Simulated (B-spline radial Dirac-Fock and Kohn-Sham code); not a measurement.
**Fm²⁺: K-LL lines in intermediate coupling**

System: fermium as Fm²⁺, [Rn] 5f12.

Level of theory: ΔSCF Dirac-Fock with Breit, self-energy and vacuum polarisation, finite nucleus, configuration average; a radial finite-basis atomic code. The two-hole levels come from diagonalising the Coulomb interaction among the jj configurations; intensities are independent-particle Coulomb rates. Kinetic energies are from the vacuum level. Electron correlation is not included. Open outer shells are spectators and are not coupled to the holes. The rates lack the Breit term, which in heavy atoms raises K-L1L1 and K-L1L2. Labels follow the leading weight; the literature often keeps the label of the LS limit.

```csv
kinetic energy (eV),J,leading jj holes (weight),leading LS term (weight)
86352.6,0,L1L1 (1.00),¹S0 (1.00)
87294.5,1,L1L2 (1.00),³P1 (0.65)
87354.6,0,L1L2 (1.00),³P0 (1.00)
88115.8,0,L2L2 (1.00),³P0 (0.66)
93063.7,1,L1L3 (1.00),¹P1 (0.65)
93186.9,2,L1L3 (1.00),³P2 (1.00)
93998.9,2,L2L3 (1.00),¹D2 (0.67)
94033.5,1,L2L3 (1.00),³P1 (1.00)
99762.8,0,L3L3 (1.00),¹S0 (0.66)
99835.5,2,L3L3 (1.00),³P2 (0.67)
```

The intensity is shared as follows: 93998.9 eV 27.3 %, 87294.5 eV 26.6 %, 86352.6 eV 17.9 %, 93063.7 eV 9.6 %, 99835.5 eV 7.0 %, 87354.6 eV 5.3 %, 93186.9 eV 3.2 %, 88115.8 eV 2.2 %, 99762.8 eV 0.6 %, 94033.5 eV 0.3 %.

The strongest line, by its leading LS label ¹D2, lies at 93998.9 eV. The mean weight of the leading component is 1.00 in jj and 0.80 in LS coupling, so jj labels describe these levels better.

Values without a named source are computed, but for edge energies of neutral atoms, which are taken from tables.
